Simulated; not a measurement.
## Nudged elastic band run: AlSi16H4Cl6

Input:

```yaml
crystal:
  lattice:
    - [7.67918, 0.0, 0.0]
    - [3.83959, 6.650365, 0.0]
    - [0.0, 0.0, 18.578765]
  atoms:
    - { symbol: H, position: [0.1666667, 0.1666667, 0.0538249] }
    - { symbol: H, position: [0.6666667, 0.1666667, 0.0538249] }
    - { symbol: H, position: [0.1666667, 0.6666667, 0.0538249] }
    - { symbol: H, position: [0.6666667, 0.6666667, 0.0538249] }
    - { symbol: Si, position: [0.1666667, 0.1666667, 0.1345622] }
    - { symbol: Si, position: [0.6666667, 0.1666667, 0.1345622] }
    - { symbol: Si, position: [0.1666667, 0.6666667, 0.1345622] }
    - { symbol: Si, position: [0.6666667, 0.6666667, 0.1345622] }
    - { symbol: Si, position: [-0.16688355, 0.33370927, 0.17506692] }
    - { symbol: Si, position: [0.33332124, 0.33335014, 0.17493859] }
    - { symbol: Si, position: [-0.16682838, 0.83311883, 0.1750826] }
    - { symbol: Si, position: [0.33370446, 0.83316402, 0.17507094] }
    - { symbol: Si, position: [-0.16643161, 0.33255988, 0.30159666] }
    - { symbol: Si, position: [0.33330683, 0.3334234, 0.30130968] }
    - { symbol: Si, position: [-0.16607631, 0.83336248, 0.30161777] }
    - { symbol: Si, position: [0.33236081, 0.83419021, 0.30160656] }
    - { symbol: Si, position: [-0.00018027, 2.486e-05, 0.34002855], spin: 0.23 }
    - { symbol: Si, position: [0.50028203, -6.427e-05, 0.34209018] }
    - { symbol: Si, position: [-0.00012061, 0.49974031, 0.34220128] }
    - { symbol: Si, position: [0.49981111, 0.50050807, 0.34200371] }
    - { symbol: Cl, position: [0.49916524, 0.00250888, 0.45374441] }
    - { symbol: Cl, position: [0.00147031, 0.49877143, 0.45381899] }
    - { symbol: Cl, position: [0.49814747, 0.49857632, 0.45377054] }
    - { symbol: Al, position: [0.63968281, 0.66798098, 0.61785184] }
    - { symbol: Cl, position: [0.32871489, 0.84569724, 0.61946606] }
    - { symbol: Cl, position: [0.77302186, 0.35757627, 0.62521992] }
    - { symbol: Cl, position: [0.81712345, 0.80129533, 0.62295741] }
magnetization:
  spin_polarized: true
basis:
  ecutwfc: 420.0
kpoints:
  mp_grid: { grid: [2, 2, 1] }
hamiltonian:
  xc: pbesol
  pseudopotentials: { kind: paw, paw: { folder: soft_1 } }
scf:
  occupations: { method: gaussian, width: 0.05 }
  lower_state_search: "off"
neb:
  images: 5
  f_tol: 0.03
  initial_path: linear
  max_iterations: 48
  constraints: [{ sites: [0, 1, 2, 3, 4, 5, 6, 7] }]
  final_atoms:
    - { symbol: H, position: [0.16666666, 0.16666666, 0.05382489] }
    - { symbol: H, position: [0.66666664, 0.16666666, 0.05382489] }
    - { symbol: H, position: [0.16666666, 0.66666663, 0.05382489] }
    - { symbol: H, position: [0.66666664, 0.66666663, 0.05382489] }
    - { symbol: Si, position: [0.16666666, 0.16666666, 0.13456223] }
    - { symbol: Si, position: [0.66666664, 0.16666666, 0.13456223] }
    - { symbol: Si, position: [0.16666666, 0.66666663, 0.13456223] }
    - { symbol: Si, position: [0.66666664, 0.66666663, 0.13456223] }
    - { symbol: Si, position: [-0.16735535, 0.33387046, 0.17424486] }
    - { symbol: Si, position: [0.3335056, 0.33372135, 0.17483628] }
    - { symbol: Si, position: [-0.16663401, 0.83305865, 0.17508688] }
    - { symbol: Si, position: [0.33380001, 0.83261485, 0.17594667] }
    - { symbol: Si, position: [-0.16766221, 0.33249176, 0.30014609] }
    - { symbol: Si, position: [0.3286585, 0.33483034, 0.30126372] }
    - { symbol: Si, position: [-0.16691851, 0.83575148, 0.30131666] }
    - { symbol: Si, position: [0.32608244, 0.84204906, 0.30319484] }
    - { symbol: Si, position: [-0.00515828, 0.00360058, 0.34323714] }
    - { symbol: Si, position: [0.50086032, 0.00208063, 0.3427324] }
    - { symbol: Si, position: [-0.0047795, 0.50194508, 0.34173289] }
    - { symbol: Si, position: [0.49639985, 0.50370792, 0.33855057] }
    - { symbol: Cl, position: [0.50899004, 0.00032585, 0.45365348] }
    - { symbol: Cl, position: [0.00265449, 0.48938886, 0.45265043] }
    - { symbol: Cl, position: [0.54212374, 0.46472605, 0.45429863] }
    - { symbol: Al, position: [1.32747319, 0.66577254, 0.55360728] }
    - { symbol: Cl, position: [1.07992493, 0.91133016, 0.5011437] }
    - { symbol: Cl, position: [1.27249414, 0.45392393, 0.60353917] }
    - { symbol: Cl, position: [1.52923145, 0.73052747, 0.60636743] }
  order_check: true
```

Run as:

```bash
$ dft run input.yaml --threads 4 --pin off --max-ram 10240MiB --backend cpu --events-out ev --progress --plain --runs-dir out
```

Output, in part (warnings, iteration lines):

```
NEB end point (image 0): max|allowed force component| = 1.709e-2 eV/Å (the criterion of neb.relax_end_points is 1.000e-2)
NEB end point (image 6): max|allowed force component| = 1.646e-2 eV/Å (the criterion of neb.relax_end_points is 1.000e-2)
NEB iter   1: max|band force component| = 2.887e0 eV/Å  barrier→ = 1.3802 eV  barrier← = 1.6608 eV  Δτ_max = 0.2000 Å  (78 SCF iters)
NEB iter   2: max|band force component| = 1.071e0 eV/Å  barrier→ = 0.3966 eV  barrier← = 0.6772 eV  Δτ_max = 0.1990 Å  (43 SCF iters)
NEB iter   3: max|band force component| = 6.891e-1 eV/Å  barrier→ = 0.2078 eV  barrier← = 0.4884 eV  Δτ_max = 0.1999 Å  (41 SCF iters)
NEB iter   4: max|band force component| = 5.294e-1 eV/Å  barrier→ = 0.1073 eV  barrier← = 0.3880 eV  Δτ_max = 0.2000 Å  (42 SCF iters)
NEB iter   5: max|band force component| = 1.668e-1 eV/Å  barrier→ = 0.0413 eV  barrier← = 0.3219 eV  CI = image 4  Δτ_max = 0.2000 Å  (40 SCF iters)
NEB iter   6: max|band force component| = 2.275e0 eV/Å  barrier→ = 0.8085 eV  barrier← = 1.0892 eV  CI = image 2  Δτ_max = 0.1008 Å  (42 SCF iters)
NEB iter   7: max|band force component| = 2.161e0 eV/Å  barrier→ = 0.6831 eV  barrier← = 0.9637 eV  CI = image 2  Δτ_max = 0.1997 Å  (39 SCF iters)
NEB iter   8: max|band force component| = 1.619e0 eV/Å  barrier→ = 0.3194 eV  barrier← = 0.6001 eV  CI = image 2  Δτ_max = 0.2000 Å  (39 SCF iters)
[... lines left out ...]
NEB iter  12: max|band force component| = 6.112e-2 eV/Å  barrier→ = 0.0154 eV  barrier← = 0.2961 eV  CI = image 3  Δτ_max = 0.1456 Å  (38 SCF iters)
NEB iter  13: max|band force component| = 6.538e-2 eV/Å  barrier→ = 0.0150 eV  barrier← = 0.2957 eV  CI = image 3  Δτ_max = 0.0729 Å  (38 SCF iters)
NEB iter  14: max|band force component| = 4.419e-2 eV/Å  barrier→ = 0.0156 eV  barrier← = 0.2962 eV  CI = image 3  Δτ_max = 0.0729 Å  (35 SCF iters)
```

The run converged. A structure lower than the first end lies on the path between it and the top, so the climb from that side starts below the end, which may itself be a saddle point or a shallow side well. By the program's own check the climbing image is of a kind that is not told: the force calls were inconclusive, a negative curvature could not be distinguished from the path's own, the only one lies far off the path, or fixed occupations may fill a level only in part (lowest curvatures found: -0.01 and 0.01 eV/Å²). Limits of this set-up: slab without dipole correction, no dispersion correction for a molecule that may bind weakly, PAW files made for another functional, a typed lattice constant that wasn't relaxed here.

Final band (atoms are numbered from 1 in the order of the input):

```json
{"image": "0", "path coordinate (Å)": "0.00", "energy (eV)": "0.000", "Cl23–Al24 (Å)": "3.69"}
{"image": "1", "path coordinate (Å)": "2.71", "energy (eV)": "-0.016", "Cl23–Al24 (Å)": "3.90"}
{"image": "2", "path coordinate (Å)": "5.42", "energy (eV)": "-0.025", "Cl23–Al24 (Å)": "4.67"}
{"image": "3", "path coordinate (Å)": "8.13", "energy (eV)": "0.016", "Cl23–Al24 (Å)": "4.30"}
{"image": "4", "path coordinate (Å)": "9.78", "energy (eV)": "0.005", "Cl23–Al24 (Å)": "3.73"}
{"image": "5", "path coordinate (Å)": "11.42", "energy (eV)": "-0.109", "Cl23–Al24 (Å)": "2.86"}
{"image": "6", "path coordinate (Å)": "13.07", "energy (eV)": "-0.281", "Cl23–Al24 (Å)": "2.44"}
```

The run took 27 min on 4 threads of Arm Neoverse V1, with other jobs on the host, peak memory 6.1 GiB.
